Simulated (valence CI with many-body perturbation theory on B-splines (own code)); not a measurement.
# Rn80+: key properties

Computed by valence CI with perturbative core correlation (CI+MBPT): four valence electrons over a frozen Dirac-Fock core [He], radial functions for each j: 11 s, 11 p, 10 d, 8 f, 5 g, 2 h, with the one-electron correlation potential Σ1, the two-electron term Σ2, the three-electron term Σ3, Breit, model QED; selected CI, second order for the rest, scaled by the run's own slope (own B-spline code, finite nucleus).

No measured spectrum was set against this ion. As an estimate, large intervals hold to a few tenths of a per cent, small ones and those within an open d or f shell to about a per cent. Among the levels kept, up to 1100 cm⁻¹ of a level comes from second order outside the variational space, and about a tenth of that is noise between levels of different J, which matters for small intervals.

Levels are named by their leading jj configuration (3d3/2^4 stands for four electrons in 3d with j = 3/2), which in mixed levels can hold well under half, so a name can repeat and another be missing.

Rates and lifetimes use the calculated energies. Strong lines usually hold to 10 to 20 %, long lifetimes can be off by a factor of two.

Question: What is the ground level?

Answer: (2s^2 2p1/2^2) J=0, composition 68 % 2s2 2p2 3P + 32 % 2s2 2p2 1S.

Question: How well does LS coupling describe the low levels?

Answer: Among the lowest 20 levels the leading LS term, summed over configurations, holds 67 % on average. For single configurations the figures are 67 % in LS and 100 % in jj coupling. Terms mix most in the J = 1 level at 27176 × 10³ cm⁻¹, where the leading one holds 32 %.

Question: Where does the other parity begin?

Answer: At (2s 2p1/2^2 2p3/2) J=2, 26303 × 10³ cm⁻¹.

Question: Name the longest-lived excited levels whose lifetime is computed, and their main decay.

Answer: (2s^2 2p1/2 2p3/2) J=2 at 23291 × 10³ cm⁻¹ lives 698 ps, mostly by E2 to (2s^2 2p1/2^2) J=0; (2s 2p1/2^2 2p3/2) J=2 at 26303 × 10³ cm⁻¹ lives 20.0 ps, mostly by E1 to (2s^2 2p1/2 2p3/2) J=1; (2s^2 2p1/2 2p3/2) J=1 at 23149 × 10³ cm⁻¹ lives 7.18 ps, mostly by M1 to (2s^2 2p1/2^2) J=0.

Question: What is the ionisation energy?

Answer: 26315 eV; NIST lists 26310 ± 150 eV (theoretical).

Question: Among levels below 175110 × 10³ cm⁻¹, which E1 lines absorb most strongly from the ground level?

Answer: to (2s^2 2p1/2 3d3/2) J=1 at 0.07724 nm, f = 1.03; to (2s 2p1/2^2 2p3/2) J=1 at 0.3680 nm, f = 0.353; to (2s 2p1/2^2 3p1/2) J=1 at 0.08029 nm, f = 0.296.

Run time: the calculation behind this took 1.8 min of wall time on one thread of Arm Neoverse V1. The host was shared with other jobs, which can slow a run.
